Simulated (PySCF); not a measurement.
**Solvent effects on NMR parameters**

Atoms are numbered as in `[BH2:1][NH:2][C@H:3]([CH3:4])[CH2:5][F:6]`. Hydrogens are named by the atom that carries them. Ha(C5) is pro-R; Hb(C5) is pro-S.

GIAO PBE0/pcSseg-1 in PySCF on one PBE0-D3(BJ)/def2-SVP conformer, non-relativistic, equivalent nuclei averaged. Solvents enter as an IEF-PCM continuum (chloroform with ε = 4.7, methanol with ε = 32.6) around the gas-phase geometry. Shifts are referred to BF3·OEt2, TMS, CFCl3 computed in the same medium.

In chloroform, δ in ppm: B1 37.2, C5 89.4, C3 58.0, C4 21.5, F6 -242.5, H(B1) 4.58, H(N2) 4.57, Hb(C5) 4.46, Ha(C5) 3.97, H(C3) 3.37, H(C4) 1.27. Dipole moment 1.87 D.

Q: How does each δ change in the more polar medium?

A: 
```tsv
atoms	environment	Δδ, methanol
B1	boron bonded to N, 2 H	-0.3
C5	sp3 CH2 bonded to F	+0.3
C3	sp3 CH bonded to N	+0.3
C4	methyl carbon	0.0
F6	fluorine on an sp3 carbon	-1.3
H(B1)	hydrogen on a boron bonded to N	-0.05
H(N2)	hydrogen on a nitrogen bonded to C, B	+0.23
Hb(C5)	hydrogen on an sp3 CH2 bonded to F	+0.02
Ha(C5)	hydrogen on an sp3 CH2 bonded to F	+0.10
H(C3)	hydrogen on an sp3 CH bonded to N	0.00
H(C4)	hydrogen on a methyl carbon	0.00
```

Changes are relative to chloroform. The dipole moment becomes 2.04 D in methanol.

Q: Which of the listed nuclei move most (in ppm), and what does the model miss? (N and O are left out, as their reference compounds move with the solvent too.)

A: F6 (fluorine on an sp3 carbon, -1.3 ppm) in methanol. A continuum only polarises the solute; specific hydrogen bonds, the anisotropy of aromatic solvents and changes of geometry or conformer are outside it.

Run times: of two timed runs behind this (PBE0/pcSseg-1 NMR shielding; inputs of 15 atoms), the shorter took 21 s of wall time and the longer 28 s, on one thread (processor not recorded).
